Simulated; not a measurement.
The gradient vanishes at this geometry of MnH4.

```xyz
5

Mn     0.0006    -0.0002     0.0004
H     -0.4516    -0.8215     1.2980
H      1.0329     0.8185    -0.9095
H      0.1802     1.3192    -0.8884
H     -0.7620    -1.3161     0.4995
```
Charge 0, spin multiplicity 2.

Minimum or saddle, according to r2SCAN/def2-TZVP, unrestricted?

Minimum. Vibrational wavenumbers (cm⁻¹): 533, 533, 712, 1061, 1093, 1833, 1834, 1978, 2054. At this level the state lies 1.00 eV above the minimum found by a separate relaxation at multiplicity 4 (<S²> of 3.99 there). For the doublet, <S²> is 1.75 against 0.75 for a pure state, so the energy is that of a mixture of spin states.
